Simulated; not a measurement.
Computed with an electronic-structure code on PBE0-D4/def2-TZVP structures; ΔE is electronic, products minus reactants. CBS: MP2 limit from def2 TZ/QZ plus the TZ coupled-cluster correction, frozen cores. Each species was taken in one conformer, which may not be the lowest. Close contacts that the SMILES don't draw, and that count in the energies: N···B 1.92 Å in `B/C=N\BO`.

`B[SiH](F)BO` + `BC=N` → `B/C=N\BO` + `B[SiH2]F`  (cleavage of the B–Si bond)

| species | CCSD(T)/CBS(def2) energy (Eh) |
| --- | --- |
| `B[SiH](F)BO` | -516.69666 |
| `BC=N` | -119.89437 |
| `B/C=N\BO` | -220.54482 |
| `B[SiH2]F` | -416.08532 |

Task: Work out ΔE.

Result: ΔE = (-220.54482) + (-416.08532) − (-516.69666) − (-119.89437) = -0.03911 Eh = -24.5 kcal/mol.

Largest T1 diagnostic among the species: 0.016.

In def2-TZVPP, CCSD(T) changes the Hartree–Fock value by −5.0 kcal/mol (the triples alone add −1.1 kcal/mol) and MP2 changes it by −9.1 kcal/mol. At CCSD(T), def2-SVP lies −2.2 kcal/mol from the extrapolated value and def2-TZVPP +0.0 kcal/mol.

Wall times of runs on species here (7 to 10 atoms): PBE0-D4/def2-TZVPP single point (4 runs), 1.1 to 3.5 s each; PBE0-D4/def2-TZVP vibrational analysis (4 runs), 31 s to 2.8 min each. They ran on 2 to 4 threads of various Arm Neoverse and Intel Xeon processors. The hosts were shared with other jobs. The program was a development build.
